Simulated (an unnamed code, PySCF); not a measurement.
System: C₂H₁₀N₂Si, charge 0, multiplicity 1. SMILES: C[Si](C)(N)N
Geometry from a B3LYP-D3(BJ)/def2-TZVP (unnamed code) optimisation:
```xyz
15

C      0.9644    -0.8531     1.3406
Si     0.0073    -0.0002    -0.0291
C     -1.4796     0.8638     0.7210
N     -0.3374    -1.2341    -1.1815
N      0.8565     1.2233    -0.8959
H      0.3760    -1.6464     1.8103
H      1.8852    -1.2996     0.9591
H      1.2363    -0.1407     2.1230
H     -2.0893     0.1585     1.2903
H     -1.1793     1.6631     1.4044
H     -2.1116     1.3043    -0.0532
H     -0.8128    -1.0211    -2.0439
H     -0.4923    -2.1875    -0.8972
H      1.6812     1.0030    -1.4312
H      0.8618     2.1798    -0.5815
```
Charge 0, spin multiplicity 1.

PBE beside other levels, property by property. Valence correlation only, unless marked. UHF or UKS for open shells. Spin-orbit coupling is left out. Non-relativistic. CBS(X,Y): correlation extrapolated as X^-3; Hartree-Fock from the larger set. Rows marked 298 K are enthalpies with B3LYP-D3(BJ) harmonic zero-point and thermal terms. Atomisation energies are electronic, to ground-state atoms; the column to compare with has the core term from cc-pwCVTZ added, other frozen-core levels have none. Frequencies are from the unnamed code or PySCF. The coupled-cluster column (unnamed code) is a level with limits of its own: CCSD(T)/CBS(cc-pV(T+d)Z,cc-pV(Q+d)Z).

| property | PBE/def2-TZVPD (unnamed code) | r2SCAN/def2-TZVPD (unnamed code) | CAM-B3LYP/def2-TZVPD (unnamed code) | CCSD(T)/cc-pV(T+d)Z (unnamed code) | coupled cluster |
|---|---|---|---|---|---|
| C-H bond dissociation enthalpy, 298 K, to [CH2][Si](C)(N)N + H atom (kcal/mol) | 97.3 | 95.9 | 99.3 | 99.8 | 101.2 |
| N-Si bond dissociation enthalpy, 298 K, to C[Si](C)N + [NH2] (NH2) (kcal/mol) | 102.1 | 101.8 | 105.8 | 107.9 | 111.4 |
| H-N bond dissociation enthalpy, 298 K, to C[Si](C)([NH])N + H atom (kcal/mol) | 106.3 | 105.5 | 109.0 | 109.6 | 112.0 |
| atomisation energy (kcal/mol) | 1335.1 | 1320.2 | 1329.1 | 1290.8 | 1332.4 |
| proton affinity at N, enthalpy at 298 K, to C[Si](C)(N)[NH3+] (kcal/mol) | 224.8 | 225.4 | 222.9 | 226.9 | 223.9 |
| C-Si bond dissociation enthalpy, 298 K, to C[Si](N)N + [CH3] (CH3) (kcal/mol) | 86.2 | 84.7 | 88.0 | 92.1 | 94.1 |

As the rows show:
- C-H bond dissociation enthalpy, 298 K, to [CH2][Si](C)(N)N + H atom: PBE lies 3.9 kcal/mol below coupled cluster.
- N-Si bond dissociation enthalpy, 298 K, to C[Si](C)N + [NH2] (NH2): PBE lies 9.3 kcal/mol below coupled cluster.
- H-N bond dissociation enthalpy, 298 K, to C[Si](C)([NH])N + H atom: PBE lies 5.7 kcal/mol below coupled cluster.
- atomisation energy: PBE lies 2.7 kcal/mol above coupled cluster.
- proton affinity at N, enthalpy at 298 K, to C[Si](C)(N)[NH3+]: PBE lies 0.9 kcal/mol above coupled cluster.
- C-Si bond dissociation enthalpy, 298 K, to C[Si](N)N + [CH3] (CH3): PBE lies 7.9 kcal/mol below coupled cluster.
